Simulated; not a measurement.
`CCB(N)N` + `O[Si]1(S)C[SiH2]1` → `CCB(N)S` + `N[Si]1(O)C[SiH2]1`  (redistribution)

Isolated molecules relaxed with PBE0-D4/def2-TZVP; ΔE leaves out vibrations. CBS: MP2 limit from def2 TZ/QZ plus the TZ coupled-cluster correction, frozen cores. DFT in def2-TZVPP. One conformer a species, not always the lowest.

`CCB(N)N`:

```xyz
14

C     1.100    0.203    1.407
C     0.341    0.909    0.280
B    -0.483   -0.108   -0.615
N     0.145   -0.741   -1.715
N    -1.825   -0.411   -0.280
H     1.667    0.906    2.022
H     1.805   -0.532    1.009
H     0.416   -0.336    2.068
H     1.053    1.467   -0.339
H    -0.329    1.661    0.714
H    -0.293   -1.431   -2.299
H     1.092   -0.538   -1.975
H    -2.292    0.029    0.491
H    -2.396   -1.077   -0.768
```

`O[Si]1(S)C[SiH2]1`:

Cartesian coordinates in Å:
```
O -0.106 -1.567 1.437
Si -0.187 -0.122 0.662
S -1.494 1.289 1.561
C -0.219 -0.285 -1.190
Si 1.386 0.676 -0.722
H 0.151 -1.544 2.361
H -2.605 0.548 1.389
H -0.047 -1.280 -1.601
H -0.982 0.254 -1.748
H 1.461 2.094 -1.149
H 2.641 -0.063 -1.002
```

`CCB(N)S`:

Z-matrix (Å, degrees):
```
C
C 1 1.524
H 1 1.094 2 111.5
H 1 1.092 2 111.8 3 119.8
H 1 1.094 2 111.5 3 -120.4
B 2 1.577 1 115.9 3 60.2
H 2 1.097 1 109.8 3 -62.6
H 2 1.097 1 109.8 3 -177.1
S 6 1.831 2 121.0 1 -179.8
N 6 1.396 2 121.8 1 0.2
H 9 1.341 6 96.5 2 0.0
H 10 1.005 6 124.2 2 180.0
H 10 1.005 6 121.9 2 -0.1
```

`N[Si]1(O)C[SiH2]1`:

Cartesian coordinates in Å:
```
N -1.562 1.298 0.262
Si -0.258 0.461 -0.424
O -0.116 0.909 -1.998
C -0.131 -1.318 0.083
Si 1.474 -0.430 0.717
H -2.134 0.869 0.969
H -1.617 2.302 0.275
H 0.783 0.980 -2.321
H -0.807 -1.755 0.817
H 0.065 -2.020 -0.728
H 1.563 -0.326 2.197
H 2.740 -0.969 0.151
```

| species | ωB97X-V energy (Eh) |
| --- | --- |
| `CCB(N)N` | -216.10679 |
| `O[Si]1(S)C[SiH2]1` | -1094.05582 |
| `CCB(N)S` | -558.88034 |
| `N[Si]1(O)C[SiH2]1` | -751.27245 |

Q: Work out ΔE.

A: ΔE = (-558.88034) + (-751.27245) − (-216.10679) − (-1094.05582) = 0.00982 Eh = +25.8 kJ/mol. CCSD(T)/CBS gives +25.1 kJ/mol.

Largest T1 diagnostic among the species: 0.013.

In def2-TZVPP, CCSD(T) changes the Hartree–Fock value by −3.9 kJ/mol (the triples alone add −0.5 kJ/mol) and MP2 changes it by −3.5 kJ/mol.

Wall-clock times of runs on species here (11 to 14 atoms): PBE0-D4/def2-TZVPP single point (4 runs), 2.2 to 3.8 s each; wB97X-V/def2-TZVPP single point (4 runs), 5 to 10 s each; PBE0-D4/def2-TZVP relaxation (4 runs), 17 s to 2.3 min each; CCSD(T)/def2-TZVPP single point (4 runs), 2 to 3.8 min each; PBE0-D4/def2-TZVP vibrational analysis (3 runs), 2.2 to 3.4 min each. They ran on 4 threads of various Arm Neoverse and Intel Xeon processors (where recorded). Some hosts were shared, so the times are rough. The program was a development build.
